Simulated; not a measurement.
Program: an electronic-structure code. Geometries: PBE0-D4/def2-TZVP. ΔE: electronic, gas phase. CCSD(T)/CBS adds triple-zeta CCSD(T) − MP2 to the extrapolated MP2 energy (def2 sets, frozen cores). This one scheme is used for every species. Functionals use def2-TZVPP. B3LYP here is the variant with VWN-RPA as its local correlation; programs differ in this. Each species was taken in one conformer, which may not be the lowest. Close contacts that the SMILES don't draw, and that count in the energies: S···B 2.18 Å in `[SiH3][SiH2]BC=S`.

Reaction (ligand exchange at a B–C bond): `[SiH3][SiH2]BC=S` + H₂S → `[SiH3][SiH2]BS` + `C=S`

| level | ΔE (eV) |
| --- | --- |
| PBE-D4 | -0.48 |
| r2SCAN-D4 | -0.52 |
| B3LYP-D4 | -0.64 |
| ωB97M-V | -0.64 |
| B3LYP | -0.70 |
| MP2/def2-TZVPP | -0.63 |
| SCS-MP2/def2-TZVPP | -0.72 |
| SCS-MP2/def2-QZVPP | -0.70 |

**Question.** What does CCSD(T)/CBS give? (Estimate.)

**Answer.** The program gave: -0.67 eV. The listed levels differ from it by 0.19, 0.15, 0.03, 0.03, -0.03, 0.04, -0.05, -0.03 eV.

Largest T1 diagnostic among the species: 0.020.

From PBE to PBE0 (25 % exact exchange), in def2-TZVPP and without D4, ΔE moves by −0.08 eV. In def2-TZVPP, CCSD(T) changes the Hartree–Fock value by +0.27 eV (the triples alone add +0.06 eV) and MP2 changes it by +0.33 eV. The D4 term adds +0.07 eV with B3LYP and +0.04 eV with PBE0; it sums over pairs of atoms, weighted by their polarisabilities, and B3LYP, whose exchange is more repulsive, gets the larger term.

CCSD(T)/CBS has its own doubt, a few kJ/mol and more with outer-core shells, so smaller differences from it don't rank the levels.

Wall times of runs on species here (3 to 12 atoms): B97M-V/def2-TZVPP single point (2 runs), 0.55 to 2.3 s each on 2 threads; B3LYP-D4/def2-TZVPP single point (4 runs), 0.25 to 5.5 s each on 2 to 4 threads; CCSD(T)/def2-QZVPP single point (2 runs), 8 to 19 s each on 2 threads; CCSD(T)/def2-TZVPP single point (4 runs), 0.3 s to 2.4 min each on 2 to 4 threads. They ran on Arm Neoverse V1 or Arm Neoverse V2 (where recorded). Some hosts were shared, and the program was a development build.
